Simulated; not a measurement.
The numbers below are computed, except where a source is named.
Task: Coulomb parameter of the 4f shell of the neodymium ion Nd+ in the model configuration [Xe] 4f2 5d2 6s1, as a second difference U = [E(n + 0.5) + E(n - 0.5) - 2 E(n)] / (0.5)^2 with all orbitals relaxed. "Bare": the charge of the atom changes with n. "Screened": the 5d shell takes up the change at fixed total charge, which measures U(4f,4f) + U(5d,5d) - 2 U(4f,5d). Code: a radial shooting solver on a logarithmic mesh with Libxc functionals. Model: scalar-relativistic Kohn-Sham, r2SCAN, spin-unpolarised, spherical densities, finite nucleus; meta-GGA in the generalised Kohn-Sham scheme; Fermi nuclear charge, rms radius 4.9123 fm. Estimate both.

Result: U(bare) = 15.875 eV, U(screened by 5d) = 5.395 eV, against the Slater integral F0(4f,4f) = 27.256 eV with frozen orbitals.

Time and hardware: 5 timed runs behind this took 0.13 to 0.14 s of wall time each (median 0.14 s), on one thread (processor not recorded).
